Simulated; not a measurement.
Reaction (redistribution): `FBO[SiH3]` + `C[O][GaH][SeH]` → `COB(F)O[SiH3]` + `[GaH2][SeH]`

Isolated molecules relaxed with PBE0-D4/def2-TZVP; ΔE leaves out vibrations. CBS: MP2 limit from def2 TZ/QZ plus the TZ coupled-cluster correction, frozen cores. Functionals use def2-TZVPP. B3LYP here is the variant with VWN-RPA as its local correlation; programs differ in this. HSE06 is defined as in plane-wave codes. For Ga, Se outer-core shells are correlated without core-valence functions, which leaves a few kJ/mol of doubt a bond. Scalar relativity is left out up to krypton. One conformer a species, not always the lowest.

Q: Is it downhill or uphill in electronic energy at CCSD(T)/CBS, and by how much? (Best estimate.)

A: Computed: Downhill: ΔE = -69.1 kJ/mol.

Q: What do these levels give: revPBE-D4, PBE, revPBE, PBE0, B3LYP, HSE06, BHLYP, CAM-B3LYP, CCSD/def2-SVP, CCSD(T)/def2-SVP, SCS-MP2/def2-TZVPP, MP2/CBS(def2)? (Estimate.)

A: the program gave: revPBE-D4 -69.1, PBE -69.1, revPBE -64.7, PBE0 -76.6, B3LYP -71.9, HSE06 -76.5, BHLYP -79.4, CAM-B3LYP -75.7, CCSD/def2-SVP -83.5, CCSD(T)/def2-SVP -81.7, SCS-MP2/def2-TZVPP -63.8, MP2/CBS(def2) -63.5 kJ/mol.

Largest T1 diagnostic among the species: 0.013.

From PBE to PBE0 (25 % exact exchange), in def2-TZVPP and without D4, ΔE moves by −7.5 kJ/mol. Leaving LDA and LC-ωPBE aside and taking each functional with its dispersion term where it has one, the values, not all of them listed here, spread over 18.6 kJ/mol, from B97M-V to BLYP-D4. LDA lies −14.3 kJ/mol from PBE without D4. At CCSD(T), def2-SVP lies −12.6 kJ/mol from the extrapolated value and def2-TZVPP −0.2 kJ/mol.

Wall times of runs on species here (5 to 12 atoms): revPBE-D4/def2-TZVPP single point (4 runs), 1.4 to 3.7 s each; PBE0-D4/def2-TZVPP single point (4 runs), 2 to 7 s each; B97M-V/def2-TZVPP single point (4 runs), 6.5 to 13 s each; PBE0-D4/def2-TZVP vibrational analysis (4 runs), 51 s to 3.4 min each. They ran on 2 to 4 threads of AMD EPYC 7R13 or Arm Neoverse V1 (where recorded). Some hosts were shared, and the program was a development build.
